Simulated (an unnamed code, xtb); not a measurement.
One start, two levels: CH6F2Si2 (intended: SMILES FC(F)([SiH3])[SiH3]), all coordinates scaled by 1.20.

```xyz
11

F      2.2995    -0.3212    -0.2779
C      0.6620    -0.4878    -0.4751
F      0.3590    -1.6379    -1.6298
Si    -0.2141     1.4698    -1.1242
Si    -0.2625    -1.1185     1.4662
H     -1.9571     1.2949    -1.3377
H      0.1093     2.6970     0.1020
H      0.5177     1.9608    -2.6526
H      0.4312    -2.6600     1.9717
H     -2.0057    -1.2996     1.2587
H      0.0607     0.1026     2.6985
```
Charge 0, spin multiplicity 1.

With GFN2-xTB (xtb 6.7.1) the first stationary point (minimum) lies 130.5 kcal/mol below the start; the intended bonds are there; point group C2v.

### Question
What does B3LYP (VWN5)/def2-TZVP, restricted (unnamed code) give from the same start?

### Answer
The same connectivity: the first stationary point (minimum) lies 136.6 kcal/mol below the start; the intended bonds are there; point group C2v.
Bond lengths (Å): F1–C2 1.398, C2–F3 1.398, C2–Si4 1.927, C2–Si5 1.927, Si4–H6 1.480, Si4–H7 1.480, Si4–H8 1.478, Si5–H9 1.478, Si5–H10 1.480, Si5–H11 1.480; angles (°): F1–C2–F3 105.8, F1–C2–Si4 107.6, F1–C2–Si5 107.6, F3–C2–Si4 107.6, F3–C2–Si5 107.6, Si4–C2–Si5 119.7, C2–Si4–H6 108.4, C2–Si4–H7 108.4, C2–Si4–H8 108.2, H6–Si4–H7 109.9, H6–Si4–H8 111.0, H7–Si4–H8 111.0, C2–Si5–H9 108.2, C2–Si5–H10 108.4 (the first ones only).  Bonds are judged by distance (1.2 times the sum of covalent radii, 1.32 for bridging hydrogen, 1.5 where pieces are held stiffly; atoms across a flat four-ring of two O, N, S or halogen bridges, and doubly bridged s-block atoms, are not joined).
